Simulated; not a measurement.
The numbers below are computed, except where a source is named.
Species: Nd3+. Configuration: [Xe] 4f3 (the NIST ground configuration). Code: a radial shooting solver on a logarithmic mesh with Libxc functionals. Model: Dirac Kohn-Sham, BLYP, spin-unpolarised, spherical densities, finite nucleus; open shells fill j = l - 1/2 first; Fermi nuclear charge, rms radius 4.9123 fm.

Normalised radial functions P(r) = r R(r) (large component), r in bohr:

r           5p3/2   4f7/2
0.001271   0.0008  0.0000
0.001681   0.0014  0.0000
0.002225   0.0024  0.0000
0.00292    0.0040  0.0000
0.003864   0.0067  0.0000
0.005112   0.0111  0.0000
0.006764   0.0182  0.0000
0.008878   0.0290  0.0000
0.01175    0.0459  0.0000
0.01554    0.0705  0.0001
0.02057    0.1039  0.0003
0.02721    0.1449  0.0007
0.03572    0.1858  0.0019
0.04726    0.2137  0.0050
0.06253    0.2023  0.0125
0.08273    0.1236  0.0298
0.1086    -0.0249  0.0649
0.1437    -0.2082  0.1344
0.1901    -0.3119  0.2544
0.2515    -0.2109  0.4336
0.3302     0.0906  0.6495
0.4369     0.4084  0.8640
0.578      0.4265  0.9949
0.7648     0.0324  0.9857
1.004     -0.5136  0.8526
1.328     -0.8714  0.6432
1.757     -0.8369  0.4202
2.325     -0.5351  0.2312
3.052     -0.2356  0.1053
4.038     -0.0632  0.0347
5.343     -0.0090  0.0073

5p3/2: eigenvalue -46.764 eV, 3 radial nodes at r = 0.104, 0.308, 0.778 bohr, <r> = 1.67 bohr, 90 % of the charge inside 2.43 bohr. 4f7/2 (empty): eigenvalue -30.288 eV, 0 radial nodes, <r> = 0.980 bohr, 90 % of the charge inside 1.67 bohr.

The calculation behind this took 0.13 s on one thread (processor not recorded).
